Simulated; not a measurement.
Values are calculated unless marked as measured or tabulated.
Excited configurations of the radon ion Rn2+: one electron is placed in a higher orbital outside [Hg] 6p3. The ground configuration is [Hg] 6p4. Code: a radial shooting solver on a logarithmic mesh with Libxc functionals. Model: scalar-relativistic Kohn-Sham, PBEsol, spin-polarised, spherical densities, finite nucleus; open shells are filled with parallel spins first (spin-orbit coupling, left out, can overturn this in heavy ions); Fermi nuclear charge, rms radius 5.6915 fm. Excitation = E - E(ground); binding = E(ion) - E, where the ion is the core of charge +3; n* = 3/sqrt(2 binding) in atomic units, and the quantum defect is n - n*.

outer orbital  excitation (eV)  binding (eV)     n*  eigenvalue (eV)  <r> (bohr)
5f                      17.107        11.443  3.271           -7.802       3.017
6d                      12.759        15.791  2.785          -12.584       3.257
6f                      21.584         6.967  4.192           -5.714       7.040
7s                      12.368        16.182  2.751          -13.780       3.987
7p                      16.258        12.292  3.156          -10.475       4.939
7d                      20.246         8.305  3.840           -7.029       6.810
7f                      23.857         4.693  5.108           -3.939       11.54

The Delta-SCF ionisation energy is 28.550 eV (NIST Atomic Spectra Database: 29 eV, semi-empirical). Self-interaction in the functional shifts the binding energies and quantum defects, so they are the method's values and not measured ones. Open shells are spherical and high-spin; term and fine-structure splittings are not resolved. Spin-orbit splitting is averaged out at the scalar-relativistic level.

Cost: 9 timed runs behind this took 0.25 to 0.3 s of wall time each (median 0.27 s), on one thread (processor not recorded).
